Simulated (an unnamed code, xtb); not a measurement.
PBE against CCSD(T) for Be(Me), multiplicity 2. Each level is taken at its own relaxed geometries (xtb for GFN2-xTB; the unnamed code for the rest; where no basis is named, def2-TZVP; correlated levels with the program's default frozen cores; DFT functionals carry a dispersion term only where D3 is named; B3LYP without a tag has the VWN-RPA local term).

The structure compared is the lowest at CCSD(T) among those that both levels reach and that pass the checks made (modes over 15 cm⁻¹, clear bonding, no singlet with degenerate open orbitals and, where defined, T1 under 0.022 for singlets or 0.03 for open shells and <S²> within 0.1 of the pure value). Its geometry at CCSD(T):

```xyz
5

Be     1.1615     0.6995     0.8523
C     -0.0721    -0.0434    -0.0528
H     -0.0542    -1.1346     0.0642
H     -1.0649     0.3046     0.2603
H      0.0297     0.1740    -1.1239
```
Charge 0, spin multiplicity 2.

```json
[
 {"quantity": "mean C–Be bond (Å)", "GFN2-xTB": "1.740", "B3LYP/6-31G*": "1.692", "LDA/6-31G*": "1.678", "PBE": "(withheld)", "CAM-B3LYP": "1.681", "CCSD(T)": "1.701"},
 {"quantity": "mean C–H bond (Å)", "GFN2-xTB": "1.092", "B3LYP/6-31G*": "1.099", "LDA/6-31G*": "1.108", "PBE": "(withheld)", "CAM-B3LYP": "1.094", "CCSD(T)": "1.098"},
 {"quantity": "highest mode (cm⁻¹)", "GFN2-xTB": "2977", "B3LYP/6-31G*": "3084", "LDA/6-31G*": "3048", "PBE": "(withheld)", "CAM-B3LYP": "3100", "CCSD(T)": "3082"},
 {"quantity": "harmonic zero-point energy (kcal/mol)", "GFN2-xTB": "21.36", "B3LYP/6-31G*": "22.05", "LDA/6-31G*": "21.40", "PBE": "(withheld)", "CAM-B3LYP": "22.00", "CCSD(T)": "21.87"}
]
```

### Question
Estimate the withheld PBE values from the levels shown.

### Answer

- mean C–Be bond (Å), PBE: 1.690
- mean C–H bond (Å), PBE: 1.103
- highest mode (cm⁻¹), PBE: 3024
- harmonic zero-point energy (kcal/mol), PBE: 21.26

PBE − CCSD(T): mean C–Be bond (Å) -0.011; mean C–H bond (Å) +0.005; highest mode (cm⁻¹) -58; harmonic zero-point energy (kcal/mol) -0.62.

The ab initio and DFT runs are unrestricted. Only some starts were tried; other isomers or loose complexes may lie lower. Modes are matched by rank, not by symmetry. 

CCSD(T) is a level with limits of its own, so these are differences from it and not errors. Differences are taken before rounding.
Like structures have the same bonds, angles within 12° and torsions within 30°; open shells and d-metal species must also agree within 0.045 Å and 12 % in the top mode, and such a diatomic may not be both longer by over 0.015 Å and stiffer by over 3 % at one level, to screen out the grossest mismatches of electronic state.
GFN2-xTB: This xTB method has no spin polarisation; the multiplicity only sets the occupations.
CCSD(T): Frozen core orbitals: 1, fewer than the noble-gas cores hold.
Bonds are judged by distance (1.2 times the sum of covalent radii, 1.32 for bridging hydrogen, 1.5 where pieces are held stiffly; atoms across a flat four-ring of two O, N, S or halogen bridges, and doubly bridged s-block atoms, are not joined).
